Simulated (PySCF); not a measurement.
Atoms are numbered as in `[CH3:1][C:2](=[O:3])[GeH2:4][C:5](=[O:6])[OH:7]` (H(Xn): hydrogen on atom n).

Geometry: PBE0-D3(BJ)/def2-SVP; GIAO shifts from PySCF 2.14, gas phase, non-relativistic, averaged over equivalent atoms.

At PBE0/pcSseg-1 (173 basis functions, 20 s wall time on 1 thread of an Arm Neoverse V2, shared host):
| atoms | δ (ppm) |
| --- | --- |
| C2 | 229.2 |
| C5 | 184.5 |
| C1 | 40.5 |
| O3 | 822.5 |
| O6 | 497.0 |
| O7 | 244.7 |
| Ge4 | -247.0 |
| H(O7) | 6.46 |
| H(Ge4) | 4.58 |
| H(C1) | 2.77 |

Chemical shifts δ = σref − σ; TMS for 13C (184.41 ppm) and 1H (31.27 ppm); H2O for 17O (334.56 ppm); GeMe4 for 73Ge (1330.28 ppm), all at this level.

Q: What do these become at wB97X-D/pcSseg-2?

A: 
```csv
atoms,δ at wB97X-D/pcSseg-2,change
C2,241.6,+12.4
C5,193.3,+8.8
C1,41.5,+1.0
O3,801.8,-20.7
O6,488.4,-8.6
O7,236.5,-8.2
Ge4,-241.9,+5.1
H(O7),6.55,+0.09
H(Ge4),4.49,-0.09
H(C1),2.75,-0.02
```

Shifts are taken against calculated references (same method and geometry level): 13C (σ = 184.42 ppm), 1H (σ = 31.36 ppm) against TMS; H2O for 17O (σ = 326.83 ppm); GeMe4 for 73Ge (σ = 1329.95 ppm).

The largest change is at O3 (carbonyl oxygen). Cost: 363 basis functions, 86 s wall time on 1 thread of an Arm Neoverse V2, shared host. The order of the carbon signals is the same at both levels.

Relativistic effects, spin–orbit coupling among them, are left out; they matter for Ge and for the light atoms bonded to it. Hydrogen bonding in solution deshields acid and N–H amide carbonyl carbons by as much as 10 ppm beyond these values. Unscaled 17O shifts of doubly bonded oxygen tend to come out too high, by tens of ppm or more. Experimental scales use liquid or dissolved standards, which lie at an offset from isolated H2O (liquid H2O: subtract about 36 ppm).
